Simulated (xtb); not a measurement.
AgF (SMILES [F][Ag]), singlet, from a rough starting geometry (GFN-xTB shapes and energies of metal compounds can be far from the true ones).

The xtb input:
```
$ xtb mol.xyz --gfn 2 --opt vtight --json

# file mol.xyz
2

Ag    -0.46406322    -0.43036309    -0.67645515
F      0.46487226     0.37981294     0.70772863
```

Q: What does this run give for the dipole moment, total energy at the end of the optimisation, HOMO-LUMO gap?

A: 
```yaml
dipole_moment: 6.36 D
total_energy_at_the_end_of_the_optimisation: -8.6325 Eh
HOMO-LUMO gap: 3.79 eV
```
